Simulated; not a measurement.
Q: The table gives one normalised radial function P(r) = r R(r) (large component) of No42+ in [Kr] 4d10 4f14 (r in bohr). All-electron calculation, Dirac Kohn-Sham, relativistic LDA (MacDonald-Vosko exchange, VWN5 correlation), spin-unpolarised, spherical densities, finite nucleus; Fermi nuclear charge, rms radius 5.9 fm (estimated from 0.836 A^(1/3) + 0.57 fm). Program: a radial shooting solver on a logarithmic mesh with Libxc functionals.

r	P
0.0006267	0.3144
0.0008982	0.3872
0.001298	0.4699
0.00186	0.5526
0.002666	0.6241
0.003821	0.6606
0.005477	0.6252
0.007851	0.4696
0.01134	0.1424
0.01626	-0.3304
0.0233	-0.8076
0.0334	-0.9537
0.04788	-0.3930
0.06917	0.7862
0.09915	1.3897
0.1421	0.2195
0.2037	-1.7886
0.292	-2.1755
0.4218	-0.9619
0.6046	-0.1559
0.8667	-0.0067

Which n and l does it have? It may be an empty orbital.

A: n = 4, l = 0: the number of nodes gives n - l - 1 = 3, the rise at small r points to l (this Dirac orbital starts outside the nucleus as r^gamma with gamma = sqrt((l + 1)^2 - (Z/c)^2) = 0.67; the j = 1/2 orbital of l + 1 starts with the same power, but with a smaller coefficient, and then steepens), and the extent must fit the shell. The curve is that of 4s1/2. 4s1/2: eigenvalue -3464.7 eV, 3 radial nodes at r = 0.0128, 0.0547, 0.148 bohr, <r> = 0.268 bohr, 90 % of the charge inside 0.383 bohr.

Cost: the calculation behind this took 0.1 s (wall time) on one thread (processor not recorded).
